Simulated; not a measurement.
Consider the ligand exchange at a B–N bond: `C=NB(C)[SiH3]` + NH₃ → `CB(N)[SiH3]` + `C=N`.

Computed with an electronic-structure code on PBE0-D4/def2-TZVP structures; ΔE is electronic, products minus reactants. CCSD(T)/CBS adds triple-zeta CCSD(T) − MP2 to the extrapolated MP2 energy (def2 sets, frozen cores). This one scheme is used for every species. DFT in def2-TZVPP. Each species was taken in one conformer, which may not be the lowest.

```tsv
level	ΔE (kJ/mol)
r2SCAN	-7.3
CCSD/def2-TZVPP	-25.3
```

(1) What does CCSD(T)/CBS give? (An estimate is asked.)

Largest T1 diagnostic among the species: 0.015.

Answers

(1) The calculation gave: -19.7 kJ/mol. The listed levels differ from it by 12.4, -5.6 kJ/mol.

In def2-TZVPP, CCSD(T) changes the Hartree–Fock value by +12.7 kJ/mol (the triples alone add +3.0 kJ/mol) and MP2 changes it by +16.7 kJ/mol. From PBE to PBE0 (25 % exact exchange), in def2-TZVPP and without D4, ΔE moves by −8.2 kJ/mol.

CCSD(T)/CBS has its own doubt, a few kJ/mol and more with outer-core shells, so smaller differences from it don't rank the levels.

Wall times of runs on species here (4 to 13 atoms): PBE0-D4/def2-TZVPP single point (4 runs), 0.46 to 5 s each; CCSD(T)/def2-TZVPP single point (4 runs), 1.6 s to 12 min each. They ran on 2 to 4 threads of various AMD EPYC, Arm Neoverse and Intel Xeon processors (where recorded). Some hosts were shared with other jobs. The program was a development build.
